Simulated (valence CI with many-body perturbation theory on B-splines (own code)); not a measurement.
# Hg58+: what the settings do

Computed by valence CI with perturbative core correlation (CI+MBPT): four valence electrons over a frozen Dirac-Fock core [Ar], radial functions for each j: 6 s, 6 p, 5 d, 5 f, 1 g, with the one-electron correlation potential Σ1 (screened to all orders), the two-electron term Σ2, the three-electron term Σ3, Breit, model QED; selected single and double excitations, second order for the rest, scaled by the run's own slope (own B-spline code, finite nucleus).

No measured spectrum was set against this ion. As an estimate, large intervals hold to a few tenths of a per cent, small ones and those within an open d or f shell to about a per cent. The list stops below the first excitations out of the core. Only levels of the ground parity were solved; by the run's estimate the other parity begins above the list, which can be wrong where configurations are misplaced.

The reference run has the lowest level (3d3/2^4) J=0 and an ionisation energy of 6042.34 eV. Its largest variational space holds 7845 state functions.

Levels are named by their leading jj configuration (3d3/2^4 stands for four electrons in 3d with j = 3/2), which in mixed levels can hold well under half, so a name can repeat and another be missing. Letters in brackets count levels of one name in rising energy.

Changed runs:
A. three-electron term on → off
B. averaging of valence orbitals over low configurations on → off
C. scale of Σ1 1 → 0
D. logarithmic knot step 0.27 → 0.8 (bad on purpose)

Excitation energies of the reference run in cm⁻¹, and shifts in cm⁻¹:

```
                    Level  Reference      A       B      C       D
      (3d3/2^3 3d5/2) J=1     772276  -1285     +74  -2610     +92
      (3d3/2^3 3d5/2) J=4     875458   +140     +35  -2638    +102
      (3d3/2^3 3d5/2) J=2     911187  -1468     +16  -2710    +100
      (3d3/2^3 3d5/2) J=3     939497   -576    +8.4  -2705    +102
(3d3/2^2 3d5/2^2) J=2 [a]    1621000  -2061     +89  -5201    +190
    (3d3/2^2 3d5/2^2) J=0    1621580    +17     +93  -5248    +191
(3d3/2^2 3d5/2^2) J=4 [a]    1644940  -1102    +102  -5250    +195
(3d3/2^2 3d5/2^2) J=3 [a]    1664480  -1188     +94  -5267    +193
    (3d3/2^2 3d5/2^2) J=5    1692420   -753     +88  -5248    +199
    (3d3/2^2 3d5/2^2) J=6    1716000   -338     +83  -5252    +204
    (3d3/2^2 3d5/2^2) J=1    1746530  -1498     +41  -5322    +196
(3d3/2^2 3d5/2^2) J=3 [b]    1767310   -804     +32  -5277    +198
   Ionisation energy (eV)    6042.34  -0.19  +0.022  -2.66  +0.044
```

Run times: 4 timed runs behind this took 7.5 to 11 s of wall time each, on one thread of AMD EPYC 9R45 (Zen 5). The hosts were shared, so the times are rough.
